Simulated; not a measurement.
Starting geometry of a relaxation: [SnH3]+, start shape: T-shaped.

```xyz
4

Sn    -0.4111     0.0000     0.0000
H     -0.4111     0.0000     1.6442
H     -0.4111     0.0000    -1.6442
H      1.2332     0.0000     0.0000
```
Charge +1, spin multiplicity 1.

Calculation: frozen-core CCSD(T)/def2-TZVP with def2 ECPs, restricted.

After 6 energy evaluations the energy has fallen by 117.3 kJ/mol and the intended bonds are there, in a shape that is trigonal planar. The end point (D3h): minimum.

Final geometry:
```xyz
4

Sn     0.0000     0.0000     0.0000
H     -0.8400     0.0000     1.4550
H     -0.8400     0.0000    -1.4550
H      1.6800     0.0000     0.0000
```

Frozen orbitals beyond the core potentials: 4. Bonds are judged by distance (1.2 times the sum of covalent radii, 1.32 for bridging hydrogen, 1.5 where pieces are held stiffly; atoms across a flat four-ring of two O, N, S or halogen bridges, and doubly bridged s-block atoms, are not joined).
